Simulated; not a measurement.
Species: BV- centre in C33BH36, charge -1, gas phase. Level: PBE-D3(BJ)/def2-SVP.  1 Ha = 627.51 kcal/mol.

```tsv
state	geometry	total energy (Ha)	<S²>
restricted singlet	restricted singlet	-1301.55453	0.00
broken-symmetry singlet	restricted singlet	-1301.56501	0.88
triplet	triplet	-1301.57664	2.02
```

Q: How much does spin polarisation lower the singlet? Give singlet minus triplet from the broken-symmetry energy, then after Yamaguchi's approximate spin projection, and say which state lies lower.

A: Restricted minus broken-symmetry singlet: 6.6 kcal/mol. Broken-symmetry singlet minus triplet: 7.30 kcal/mol. The projection scales this by <S²>T / (<S²>T − <S²>BS) = 2.02 / 1.14 = 1.77, which gives 12.9 kcal/mol, so the triplet lies lower at this level. The projection assumes that the triplet alone contaminates the singlet, and the two geometries differ; the broken-symmetry state wasn't relaxed, which puts the singlet too high.
